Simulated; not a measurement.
Values are calculated unless marked as measured or tabulated.
Q: These are the eigenvalues of the occupied orbitals of an atom or ion with whole-number occupations (hartree). Code: a radial shooting solver on a logarithmic mesh with Libxc functionals. Model: scalar-relativistic Kohn-Sham, LDA (Slater exchange, VWN5 correlation), spin-polarised, spherical densities, finite nucleus; Fermi nuclear charge, rms radius of each element as measured or else 0.836 A^(1/3) + 0.57 fm.

orbital  eigenvalue
1s down   -4036.390
1s up     -4036.390
2s up     -748.8667
2s down   -748.8661
2p up     -627.4787
2p down   -627.4782
3s up     -187.9021
3s down   -187.9018
3p up     -153.9912
3p down   -153.9909
3d up     -123.4063
3d down   -123.4058
4s up     -47.41727
4s down   -47.41673
4p up     -36.32039
4p down   -36.31985
4d up     -24.77161
4d down   -24.77098
4f up     -12.39801
4f down   -12.39735
5s up     -10.67796
5s down   -10.67628
5p up      -7.28217
5p down    -7.28050
5d up      -3.62231
5d down    -3.62043
6s up      -1.97189
6s down    -1.96396
6p up      -1.13758
6p down    -1.12468
7s up      -0.38413
7s down    -0.37073
6d up      -0.36388

Which element is it, and in what charge state? The configuration may be excited. Open shells, if any, are filled with parallel spins first.

A: Z = 90, thorium, charge +1: Th+ in [Rn] 6d1 7s2. The list shows which subshells hold electrons but not how many an open one holds; the 1s level, -4036.4 hartree, gives Z - s = 89.8 by -(Z - s)^2/2, which with screening and relativity narrows Z to a few neighbours, and the depths of the outer levels then fix element, charge and occupations together.

Cost: the run behind this took 1.9 s of wall time on one thread (processor not recorded).
